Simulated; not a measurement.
A CCSD(T) single point on CH7BO2SSi (`C[SiH2]SB(O)O`).

```yaml
crystal:
  periodic: [false, false, false]
  atoms:
    - {symbol: C, position_ang: [1.339765, -0.817469, -1.296011]}
    - {symbol: Si, position_ang: [1.387533, 0.578154, -0.064806]}
    - {symbol: S, position_ang: [-0.479132, 1.642942, 0.049073]}
    - {symbol: B, position_ang: [-1.558681, 0.360349, 0.773733]}
    - {symbol: O, position_ang: [-1.071649, -0.882449, 1.039460]}
    - {symbol: O, position_ang: [-2.865832, 0.626717, 1.057597]}
    - {symbol: H, position_ang: [1.070976, -0.447248, -2.287362]}
    - {symbol: H, position_ang: [2.320962, -1.296041, -1.359870]}
    - {symbol: H, position_ang: [0.606676, -1.564231, -0.988121]}
    - {symbol: H, position_ang: [2.348172, 1.627885, -0.496176]}
    - {symbol: H, position_ang: [1.774625, 0.099984, 1.285421]}
    - {symbol: H, position_ang: [-1.738096, -1.452551, 1.434816]}
    - {symbol: H, position_ang: [-3.135297, 1.523990, 0.852244]}
basis:
  gaussian: {orbitals: def2-TZVPP}
correlation: {method: ccsd_t}
```

```sh
$ dft run in.yaml --threads 2 --pin off --events-out ev --progress --plain --max-ram 22528MiB --backend cuda --devices 0, --max-vram 18GiB
```

Output of the program, abridged:

```
Functional definition: HF
1816 factors; integrals over basis functions are off by at most 1.1e-3 eV
mean field evaluation 1: about -24569.5570 eV, gradient 5.0e1 eV
mean field evaluation 2: about -24569.8685 eV, gradient 5.1e1 eV
mean field evaluation 4: about -24575.1017 eV, gradient 4.2e0 eV
mean field evaluation 8: about -24575.1793 eV, gradient 2.8e-1 eV
mean field -24575.17978979 eV, -903.1211996196 hartree, gradient 5.9e-6 eV, S^2 0.000000; 0 other end points of the search recorded, 0 dependent functions left out
14 core orbitals not correlated: weight in the atoms' cores, before any rotation towards them, 1.000 or more for the frozen orbitals, at most 0.000 for the correlated occupied ones
reference -24575.17978979 eV, -903.1211996196 hartree; 18, 18 occupied and 274, 274 virtual orbitals, 1816 factors
second order -28.63784730 eV of doubles, -0.00000000 eV of singles
cycle   1  -29.20415463 eV  change   -5.7e-1 eV  update   1.1e-1
cycle   2  -29.87208776 eV  change   -6.7e-1 eV  update   3.2e-2
cycle   3  -30.01088438 eV  change   -1.4e-1 eV  update   1.6e-2
cycle   4  -29.99640513 eV  change    1.4e-2 eV  update   3.7e-3
cycle   5  -29.99467070 eV  change    1.7e-3 eV  update   1.6e-3
cycle   6  -29.99507618 eV  change   -4.1e-4 eV  update   4.6e-4
cycle   7  -29.99479445 eV  change    2.8e-4 eV  update   1.5e-4
cycle   8  -29.99473254 eV  change    6.2e-5 eV  update   4.3e-5
cycle   9  -29.99474607 eV  change   -1.4e-5 eV  update   1.5e-5
perturbative correction -1.19750830 eV, -0.0440076184 hartree
Total energy: -24606.37204417 eV, -904.2674938251 hartree
```

Run time 7.5 s (2 threads of an AMD EPYC 7R13 on a shared host and a share of an NVIDIA H100 80 GB); peak host memory 0.86 GiB.

MP2 recovers 91.8 % of the CCSD(T) correlation energy and the triples give 3.8 %; T1 = 0.0120.
